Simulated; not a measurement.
Program: an electronic-structure code.

Input:

```yaml
crystal:
  periodic: [false, false, false]
  atoms:
    - { symbol: B, position_ang: [-1.129007, 1.067611, 0.139149] }
    - { symbol: C, position_ang: [0.316844, 0.729499, 0.022179] }
    - { symbol: F, position_ang: [1.20364, 1.535243, -0.704683] }
    - { symbol: Al, position_ang: [-0.760475, -0.510397, -1.370795] }
    - { symbol: Si, position_ang: [1.210487, -0.561641, 1.120539] }
    - { symbol: H, position_ang: [-1.592869, 2.008741, -0.389006] }
    - { symbol: H, position_ang: [-1.813384, 0.328993, 0.761428] }
    - { symbol: H, position_ang: [-0.768153, -1.969182, -0.981643] }
    - { symbol: H, position_ang: [-0.929599, -0.040093, -2.796725] }
    - { symbol: H, position_ang: [2.087484, -1.420726, 0.334151] }
    - { symbol: H, position_ang: [0.225714, -1.379003, 1.809532] }
    - { symbol: H, position_ang: [2.026318, 0.155654, 2.089674] }
basis:
  gaussian: { orbitals: STO-3G }
hamiltonian:
  xc: pbe
  dispersion: d4
md:
  timestep: -0.5
  n_steps: 25
  ensemble: nve
  temperature: 1000.0
  initial_velocities: maxwell_boltzmann
  seed: 749953
```

Command:

```bash
$ dft run input.yaml --threads 1 --pin off --max-ram 2048MiB --backend cpu --events-out ev --progress --plain --runs-dir out
```

**Question.** What happens when this is run?

**Answer.** The input was rejected before any iteration.

```
Error: invalid value for `md.timestep`: must be finite and > 0; got -0.5 fs
```

The PBE-D4/STO-3G dynamics run behind this (12 atoms in its input) lasted 0.01 s of wall time on one thread of Arm Neoverse V1. The host was shared with other jobs. The program was a development build.
